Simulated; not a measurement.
**Molecular dynamics of AlSi₄₀H₁₆Cl₃**

The input (input.yaml):

```yaml
accuracy: low
crystal:
  lattice:
    - [7.67918, 0.0, 0.0]
    - [0.0, 15.358359, 0.0]
    - [0.0, 0.0, 21.2555]
  atoms:
    - { symbol: H, position: [0.409392, 0.0, 0.0470466] }
    - { symbol: H, position: [0.090608, 0.0, 0.0470466] }
    - { symbol: H, position: [0.909392, 0.0, 0.0470466] }
    - { symbol: H, position: [0.590608, 0.0, 0.0470466] }
    - { symbol: H, position: [0.409392, 0.25, 0.0470466] }
    - { symbol: H, position: [0.090608, 0.25, 0.0470466] }
    - { symbol: H, position: [0.909392, 0.25, 0.0470466] }
    - { symbol: H, position: [0.590608, 0.25, 0.0470466] }
    - { symbol: H, position: [0.409392, 0.5, 0.0470466] }
    - { symbol: H, position: [0.090608, 0.5, 0.0470466] }
    - { symbol: H, position: [0.909392, 0.5, 0.0470466] }
    - { symbol: H, position: [0.590608, 0.5, 0.0470466] }
    - { symbol: H, position: [0.409392, 0.75, 0.0470466] }
    - { symbol: H, position: [0.090608, 0.75, 0.0470466] }
    - { symbol: H, position: [0.909392, 0.75, 0.0470466] }
    - { symbol: H, position: [0.590608, 0.75, 0.0470466] }
    - { symbol: Si, position: [0.25, 0.0, 0.0877655] }
    - { symbol: Si, position: [0.75, 0.0, 0.0877655] }
    - { symbol: Si, position: [0.25, 0.25, 0.0877655] }
    - { symbol: Si, position: [0.75, 0.25, 0.0877655] }
    - { symbol: Si, position: [0.25, 0.5, 0.0877655] }
    - { symbol: Si, position: [0.75, 0.5, 0.0877655] }
    - { symbol: Si, position: [0.25, 0.75, 0.0877655] }
    - { symbol: Si, position: [0.75, 0.75, 0.0877655] }
    - { symbol: Si, position: [0.25, 0.125, 0.1516313] }
    - { symbol: Si, position: [0.75, 0.125, 0.1516313] }
    - { symbol: Si, position: [0.25, 0.375, 0.1516313] }
    - { symbol: Si, position: [0.75, 0.375, 0.1516313] }
    - { symbol: Si, position: [0.25, 0.625, 0.1516313] }
    - { symbol: Si, position: [0.75, 0.625, 0.1516313] }
    - { symbol: Si, position: [0.25, 0.875, 0.1516313] }
    - { symbol: Si, position: [0.75, 0.875, 0.1516313] }
    - { symbol: Si, position: [0.0, 0.125, 0.2154972] }
    - { symbol: Si, position: [0.5, 0.125, 0.2154972] }
    - { symbol: Si, position: [0.0, 0.375, 0.2154972] }
    - { symbol: Si, position: [0.5, 0.375, 0.2154972] }
    - { symbol: Si, position: [0.0, 0.625, 0.2154972] }
    - { symbol: Si, position: [0.5, 0.625, 0.2154972] }
    - { symbol: Si, position: [0.0, 0.875, 0.2154972] }
    - { symbol: Si, position: [0.5, 0.875, 0.2154972] }
    - { symbol: Si, position: [0.0, 0.0, 0.279363] }
    - { symbol: Si, position: [0.5, 0.0, 0.279363] }
    - { symbol: Si, position: [0.0, 0.25, 0.279363] }
    - { symbol: Si, position: [0.5, 0.25, 0.279363] }
    - { symbol: Si, position: [0.0, 0.5, 0.279363] }
    - { symbol: Si, position: [0.5, 0.5, 0.279363] }
    - { symbol: Si, position: [0.0, 0.75, 0.279363] }
    - { symbol: Si, position: [0.5, 0.75, 0.279363] }
    - { symbol: Si, position: [0.25, 0.0484534, 0.3413469] }
    - { symbol: Si, position: [0.75, 0.0484534, 0.3413469] }
    - { symbol: Si, position: [0.25, 0.2015466, 0.3244102] }
    - { symbol: Si, position: [0.75, 0.2015466, 0.3244102] }
    - { symbol: Si, position: [0.25, 0.5484534, 0.3413469] }
    - { symbol: Si, position: [0.75, 0.5484534, 0.3413469] }
    - { symbol: Si, position: [0.25, 0.7015466, 0.3244102] }
    - { symbol: Si, position: [0.75, 0.7015466, 0.3244102] }
    - { symbol: Al, position: [0.2685005, 0.0468318, 0.5625587] }
    - { symbol: Cl, position: [0.5359794, 0.0301164, 0.5771667] }
    - { symbol: Cl, position: [0.1637122, 0.1710079, 0.5771667] }
    - { symbol: Cl, position: [0.1058098, -0.0606288, 0.5771667] }
basis:
  ecutwfc: 420.0
kpoints:
  mp_grid: { grid: [2, 1, 1] }
hamiltonian:
  xc: pbe
  pseudopotentials: { kind: paw, paw: { folder: soft_1 } }
scf:
  occupations: { method: fermi_dirac, width: 0.05 }
  lower_state_search: "off"
md:
  timestep: 0.5
  n_steps: 300
  ensemble: nve
  initial_velocities: zero
  seed: 278298
  initial_site_velocities:
    - { site: 56, velocity: [0.009471, 0.0, -0.011287] }
    - { site: 57, velocity: [0.009471, 0.0, -0.011287] }
    - { site: 58, velocity: [0.009471, 0.0, -0.011287] }
    - { site: 59, velocity: [0.009471, 0.0, -0.011287] }
  constraints:
    - { sites: [0, 1, 2, 3, 4, 5, 6, 7, 8, 9, 10, 11, 12, 13, 14, 15, 16, 17, 18, 19, 20, 21, 22, 23] }
```

Launched with:

```bash
$ dft run input.yaml --threads 4 --pin off --max-ram 10240MiB --backend cpu --events-out ev --progress --plain --runs-dir out
```

It starts from an unrelaxed structure (largest force component 1.09 eV/Å).

Output, in part (step lines):

```
md step     0: t =     0.00 fs  T =   322.3 K  F+E_penalty+E_count = -29451.12737637 eV  E_kin = 1.500009 eV  conserved = -29449.62736746 eV  (15 SCF iters)
md step     1: t =     0.50 fs  T =   322.7 K  F+E_penalty+E_count = -29451.12895362 eV  E_kin = 1.501585 eV  conserved = -29449.62736816 eV  (6 SCF iters)
md step     2: t =     1.00 fs  T =   323.4 K  F+E_penalty+E_count = -29451.13212100 eV  E_kin = 1.504751 eV  conserved = -29449.62736988 eV  (6 SCF iters)
md step     3: t =     1.50 fs  T =   324.4 K  F+E_penalty+E_count = -29451.13686688 eV  E_kin = 1.509495 eV  conserved = -29449.62737208 eV  (6 SCF iters)
md step     4: t =     2.00 fs  T =   325.7 K  F+E_penalty+E_count = -29451.14317251 eV  E_kin = 1.515798 eV  conserved = -29449.62737467 eV  (6 SCF iters)
md step     5: t =     2.50 fs  T =   327.4 K  F+E_penalty+E_count = -29451.15101210 eV  E_kin = 1.523635 eV  conserved = -29449.62737727 eV  (3 SCF iters)
md step     6: t =     3.00 fs  T =   329.4 K  F+E_penalty+E_count = -29451.16035293 eV  E_kin = 1.532973 eV  conserved = -29449.62737978 eV  (3 SCF iters)
md step     7: t =     3.50 fs  T =   331.8 K  F+E_penalty+E_count = -29451.17115566 eV  E_kin = 1.543773 eV  conserved = -29449.62738265 eV  (2 SCF iters)
[... lines left out ...]
```

The steps, from the saved trajectory:

```json
{"time (fs)": "0", "T (K)": "322", "potential energy less start (eV)": "0.000", "conserved less start (meV/atom)": "0.00"}
{"time (fs)": "5", "T (K)": "340", "potential energy less start (eV)": "-0.084", "conserved less start (meV/atom)": "0.00"}
{"time (fs)": "10", "T (K)": "384", "potential energy less start (eV)": "-0.289", "conserved less start (meV/atom)": "0.00"}
{"time (fs)": "15", "T (K)": "437", "potential energy less start (eV)": "-0.533", "conserved less start (meV/atom)": "0.00"}
{"time (fs)": "20", "T (K)": "480", "potential energy less start (eV)": "-0.732", "conserved less start (meV/atom)": "0.00"}
{"time (fs)": "25", "T (K)": "503", "potential energy less start (eV)": "-0.839", "conserved less start (meV/atom)": "0.00"}
{"time (fs)": "30", "T (K)": "507", "potential energy less start (eV)": "-0.859", "conserved less start (meV/atom)": "0.00"}
{"time (fs)": "35", "T (K)": "502", "potential energy less start (eV)": "-0.835", "conserved less start (meV/atom)": "0.00"}
{"time (fs)": "40", "T (K)": "498", "potential energy less start (eV)": "-0.818", "conserved less start (meV/atom)": "0.00"}
{"time (fs)": "45", "T (K)": "503", "potential energy less start (eV)": "-0.839", "conserved less start (meV/atom)": "0.00"}
{"time (fs)": "50", "T (K)": "516", "potential energy less start (eV)": "-0.902", "conserved less start (meV/atom)": "0.00"}
{"time (fs)": "55", "T (K)": "535", "potential energy less start (eV)": "-0.990", "conserved less start (meV/atom)": "0.00"}
{"time (fs)": "60", "T (K)": "555", "potential energy less start (eV)": "-1.083", "conserved less start (meV/atom)": "0.00"}
{"time (fs)": "65", "T (K)": "574", "potential energy less start (eV)": "-1.171", "conserved less start (meV/atom)": "0.00"}
{"time (fs)": "70", "T (K)": "590", "potential energy less start (eV)": "-1.245", "conserved less start (meV/atom)": "0.00"}
{"time (fs)": "75", "T (K)": "598", "potential energy less start (eV)": "-1.284", "conserved less start (meV/atom)": "0.00"}
{"time (fs)": "80", "T (K)": "592", "potential energy less start (eV)": "-1.254", "conserved less start (meV/atom)": "0.00"}
{"time (fs)": "85", "T (K)": "566", "potential energy less start (eV)": "-1.136", "conserved less start (meV/atom)": "0.00"}
{"time (fs)": "90", "T (K)": "529", "potential energy less start (eV)": "-0.963", "conserved less start (meV/atom)": "0.00"}
{"time (fs)": "95", "T (K)": "497", "potential energy less start (eV)": "-0.815", "conserved less start (meV/atom)": "0.00"}
{"time (fs)": "100", "T (K)": "488", "potential energy less start (eV)": "-0.769", "conserved less start (meV/atom)": "0.00"}
{"time (fs)": "105", "T (K)": "502", "potential energy less start (eV)": "-0.837", "conserved less start (meV/atom)": "0.00"}
{"time (fs)": "110", "T (K)": "528", "potential energy less start (eV)": "-0.955", "conserved less start (meV/atom)": "0.00"}
{"time (fs)": "115", "T (K)": "545", "potential energy less start (eV)": "-1.037", "conserved less start (meV/atom)": "0.00"}
{"time (fs)": "120", "T (K)": "546", "potential energy less start (eV)": "-1.040", "conserved less start (meV/atom)": "0.00"}
{"time (fs)": "125", "T (K)": "533", "potential energy less start (eV)": "-0.980", "conserved less start (meV/atom)": "0.00"}
{"time (fs)": "130", "T (K)": "520", "potential energy less start (eV)": "-0.919", "conserved less start (meV/atom)": "0.00"}
{"time (fs)": "135", "T (K)": "519", "potential energy less start (eV)": "-0.916", "conserved less start (meV/atom)": "0.00"}
{"time (fs)": "140", "T (K)": "537", "potential energy less start (eV)": "-0.999", "conserved less start (meV/atom)": "0.00"}
{"time (fs)": "145", "T (K)": "568", "potential energy less start (eV)": "-1.145", "conserved less start (meV/atom)": "0.00"}
{"time (fs)": "150", "T (K)": "600", "potential energy less start (eV)": "-1.294", "conserved less start (meV/atom)": "0.00"}
```

The run went to its last step. The conserved energy stayed within 0.0032 meV per atom of its start (net change -0.0028 meV per atom), so the integration is sound. A run of 0.15 ps of so small a system gives no equilibrium averages. Limits of this set-up: coarse k mesh, slab without dipole correction, no dispersion correction for a molecule that may bind weakly, low accuracy level.

Mean squared displacements from the first frame to the last: H 0.00 Å², Si 0.06 Å², Al 5.38 Å², Cl 4.92 Å².

Last frame:

```xyz
60
Lattice="7.6792 0.0000 0.0000 0.0000 15.3584 0.0000 0.0000 0.0000 21.2555" Properties=species:S:1:pos:R:3
H 3.144 0.000 1.000
H 0.696 0.000 1.000
H 6.983 0.000 1.000
H 4.535 0.000 1.000
H 3.144 3.840 1.000
H 0.696 3.840 1.000
H 6.983 3.840 1.000
H 4.535 3.840 1.000
H 3.144 7.679 1.000
H 0.696 7.679 1.000
H 6.983 7.679 1.000
H 4.535 7.679 1.000
H 3.144 11.519 1.000
H 0.696 11.519 1.000
H 6.983 11.519 1.000
H 4.535 11.519 1.000
Si 1.920 0.000 1.865
Si 5.759 0.000 1.865
Si 1.920 3.840 1.865
Si 5.759 3.840 1.865
Si 1.920 7.679 1.865
Si 5.759 7.679 1.865
Si 1.920 11.519 1.865
Si 5.759 11.519 1.865
Si 1.926 1.888 3.200
Si 5.771 1.898 3.232
Si 1.920 5.780 3.208
Si 5.760 5.772 3.220
Si 1.920 9.574 3.203
Si 5.759 9.574 3.200
Si 1.922 13.460 3.198
Si 5.762 13.457 3.217
Si 0.043 1.848 4.576
Si 3.825 1.856 4.555
Si 0.011 5.908 4.636
Si 3.831 5.910 4.634
Si -0.001 9.561 4.538
Si 3.841 9.562 4.539
Si 0.020 13.582 4.633
Si 3.828 13.585 4.621
Si 0.013 0.069 6.120
Si 3.859 0.084 6.061
Si 0.031 3.784 6.016
Si 3.829 3.788 6.007
Si 0.001 7.787 6.082
Si 3.839 7.788 6.082
Si 0.005 11.454 6.000
Si 3.836 11.457 5.999
Si 1.986 0.465 7.471
Si 5.759 0.454 7.392
Si 1.935 2.640 6.638
Si 5.765 2.553 6.505
Si 1.920 8.112 7.465
Si 5.760 8.120 7.462
Si 1.921 10.219 6.556
Si 5.759 10.229 6.552
Al 3.365 0.702 10.037
Cl 5.486 0.455 10.492
Cl 2.669 2.680 10.527
Cl 2.193 -1.011 10.602
```

The run took 37 min on 4 threads of Arm Neoverse V2 (shared host), peak memory 4.6 GiB.
